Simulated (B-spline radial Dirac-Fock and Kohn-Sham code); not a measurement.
X-ray lines that fill the 3p3/2 vacancy in Cm⁶⁺

System: curium as Cm⁶⁺ in the configuration [Rn] 5f4, inside a Watson sphere of charge -6 and radius 3 Å (a model of the Madelung potential; inside it an electron's potential energy is raised by 28.8 eV).

The run's input, task.json:

```json
{"items": [{
  "Z": 96,
  "q": 6,
  "cfg": [[1, 0, 2], [2, 0, 2], [2, 1, 6], [3, 0, 2], [3, 1, 6], [3, 2, 10], [4, 0, 2], [4, 1, 6], [4, 2, 10], [4, 3, 14], [5, 0, 2], [5, 1, 6], [5, 2, 10], [5, 3, 4], [6, 0, 2], [6, 1, 6]],
  "A": 247,
  "rrms": 5.8153,
  "watson": [-6, 3.0],
  "do": ["binding", "quiet", "decay"],
  "holes": ["K", "L1", "L2", "L3", "M1", "M2", "M3", "M4", "M5", "N1", "N2", "N3", "N4", "N5", "N6", "N7"]
}]}
```

Command: `python xray_run.py task.json out`

Model: one-electron (LDA, Dirac) transition rates at Dirac-Fock energies. Program: a radial finite-basis atomic code.

| line | multipole | energy (eV) | width (meV) | share (%) |
| --- | --- | --- | --- | --- |
| M3-M4 | E1 | 620.0 | 0.176 | 0.0965 |
| M3-M5 | E1 | 834.9 | 4.15 | 2.28 |
| M3-N1 | E1 | 3155.8 | 28.2 | 15.5 |
| M3-N2 | E2 | 3338.4 | 0.101 | 0.0555 |
| M3-N3 | E2 | 3634.0 | 0.0860 | 0.0471 |
| M3-N4 | E1 | 3923.3 | 13.2 | 7.26 |
| Mγ (M3-N5) | E1 | 3976.8 | 98.3 | 53.9 |
| M3-N6 | E2 | 4359.4 | 0.264 | 0.145 |
| M3-N7 | E2 | 4373.4 | 1.57 | 0.860 |
| M3-O1 | E1 | 4459.6 | 7.44 | 4.08 |
| M3-O4 | E1 | 4723.1 | 3.13 | 1.72 |
| M3-O5 | E1 | 4734.3 | 23.9 | 13.1 |
| M3-P1 | E1 | 4804.5 | 1.75 | 0.961 |
| M3-O7 | E2 | 4855.6 | 0.0467 | 0.0256 |

The listed lines hold 100.0 % of the radiative rate. The radiative width is 0.182 eV in the length form and 0.182 eV in the velocity form; the two differ because the transition energies are not eigenvalue differences of the potential that gave the orbitals.

Values without a named source are computed, but for edge energies of neutral atoms, which are taken from tables.
